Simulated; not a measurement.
## Two structures, one formula

The two ends of one reaction step of CH10AlNO, singlet (PBE0-D4/def2-TZVP).

A:

```
atom    x (Å)    y (Å)    z (Å)
 Al1  -0.6008   0.7389  -0.2190
  C2   1.1029  -2.4511   0.7207
  H3  -1.1376  -0.1941  -1.4046
  H4  -1.1365   0.5906   1.2828
  H5  -2.4872   2.4308   0.0981
  O6  -1.9226   2.2499  -0.6619
  H7   1.5011  -1.4783   0.4303
  N8   1.0647   1.3514  -0.3971
  H9   1.4552  -3.2126   0.0249
 H10   1.4360  -2.6957   1.7294
 H11   0.0133  -2.4192   0.6988
 H12  -2.4933   1.9858  -1.3924
 H13   1.6026   1.3220  -1.2471
 H14   1.6024   1.7815   0.3368
```

B:

| atom | x (Å) | y (Å) | z (Å) |
| --- | --- | --- | --- |
| Al1 | -0.4460 | -0.5294 | 0.5025 |
| C2 | 0.5480 | -2.2289 | 0.5379 |
| H3 | -1.4351 | -0.3110 | -0.7738 |
| H4 | -1.0227 | 0.0768 | 1.8725 |
| H5 | -1.8036 | 2.8326 | -1.0652 |
| O6 | -1.1017 | 2.2500 | -1.3637 |
| H7 | 1.6359 | 0.5641 | -0.6309 |
| N8 | 0.9511 | 0.8838 | 0.0459 |
| H9 | 1.0221 | -2.4587 | -0.4226 |
| H10 | 1.3315 | -2.2374 | 1.3035 |
| H11 | -0.1183 | -3.0676 | 0.7652 |
| H12 | -1.4531 | 1.3444 | -1.2691 |
| H13 | 0.4409 | 1.6735 | -0.3685 |
| H14 | 1.4512 | 1.2076 | 0.8662 |

Basis: def2-TZVPP; cores frozen in the correlated methods. B3LYP uses VWN-RPA correlation.

Problem. Which structure is lower at CCSD(T), and by how much? (To be estimated.)

Solution. By the calculation: A, by 3.24 kcal/mol (electronic energy, against the other). By their contacts, A is a complex of AlNH₆O ([NH2][AlH2][OH2]) + CH₄ and B is a complex of CH₈AlN ([CH3][AlH2][NH3]) + H₂O.

Problem. Do the other methods give the same order? (A judgement: the text doesn't fix the answer.)

Solution. By the calculation: Not all: SPW92 gives the other order.

```
      method  E(B) − E(A) (kcal/mol)
       SPW92                   -3.12
      PBE-D4                    0.38
     BLYP-D4                    3.09
   r2SCAN-D4                    2.41
      B97M-V                    3.38
     PBE0-D4                    0.88
    B3LYP-D4                    3.31
  r2SCAN0-D4                    2.49
    BHLYP-D4                    4.16
CAM-B3LYP-D4                    3.53
     wB97X-V                    3.13
     wB97M-V                    3.29
      B2PLYP                    4.20
    PBE-QIDH                    2.12
  RPA on PBE                    3.73
          HF                    8.70
         MP2                    3.51
        CCSD                    4.00
     CCSD(T)                    3.24
```

T1 diagnostic: at most 0.010.

Labels in which every atom is bracketed show which atoms are joined, not bond orders.

For scale, one of the runs: CCSD(T)/def2-TZVPP, 275 basis functions, launched by `dft run in.yaml --threads 8 --pin off --events-out ev --progress --plain --max-ram 19148MiB`. Hardware: 8 CPU threads of an Intel Xeon 6975P-C, shared host. Wall time 25 s; peak host memory 8.3 GiB.
